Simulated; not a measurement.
Reactions of Al2H6OSi, SMILES `[AlH2][O][SiH2][AlH2]`.

Calculated with an electronic-structure code (gas phase, PBE0-D4/def2-TZVP geometries, no zero-point term in ΔE). CBS: MP2 limit from def2 TZ/QZ plus the TZ coupled-cluster correction, frozen cores. This one scheme is used for every species. Double bonds are as drawn, so ΔE can hold a change between cis and trans. For Br outer-core shells are correlated without core-valence functions, which leaves a few kJ/mol of doubt a bond. Scalar relativity is left out up to krypton. Each species was taken in one conformer, which may not be the lowest. Close contacts that the SMILES don't draw, and that count in the energies: H···Al 1.82 Å in `[AlH2][SiH2][O][AlH][SiH3]`; Al···F 2.08 Å in `C=C(F)[SiH2][O][AlH2]`.

Task: Order these by ΔE at CCSD(T)/CBS, lowest first. (Estimate.)
A. `[AlH2][O][SiH2][AlH2]` + `CNC` → `C[N](C)[AlH2]` + `[AlH2][O][SiH3]`
B. `[AlH2][O][SiH2][AlH2]` + `C=CF` → `C=C(F)[SiH2][O][AlH2]` + `[AlH3]`
C. `[AlH2][O][SiH2][AlH2]` → `[AlH2][O][AlH2]` + `[SiH2]`
D. `[AlH2][O][SiH2][AlH2]` + PH₃ → `[AlH2][SiH2]P` + `[OH][AlH2]`
E. `[AlH2][O][SiH2][AlH2]` + `[SiH3][SiH]1OC[SiH2]1` → `[AlH2][SiH2][O][AlH][SiH3]` + `C1O[SiH2][SiH2]1`
F. `[AlH2][O][SiH2][AlH2]` + `CC(C)CN` → `C[CH]([AlH2])CN` + `CO[SiH2][AlH2]`
G. `[AlH2][O][SiH2][AlH2]` + HBr → `[AlH2][Br]` + `O[SiH2][AlH2]`
H. `[AlH2][O][SiH2][AlH2]` + `C/C=C/N` → `C/C=C\[NH][AlH2]` + `[AlH2][O][SiH3]`

Result: H (-1.24 eV), A (-1.15 eV), E (-0.60 eV), B (-0.33 eV), G (-0.08 eV), D (+0.73 eV), C (+1.74 eV), F (+2.55 eV).

Largest T1 diagnostic: 0.015, for `[AlH2][SiH2][O][AlH][SiH3]`.

Wall times of runs on species here (2 to 16 atoms): PBE0-D4/def2-TZVP relaxation (23 runs), 1.1 to 75 s each; PBE0-D4/def2-TZVP vibrational analysis (20 runs), 0.9 s to 5.2 min each. They ran on 2 to 4 threads of various AMD EPYC, Arm Neoverse and Intel Xeon processors (where recorded). Some hosts were shared, so the times are rough. The program was a development build.
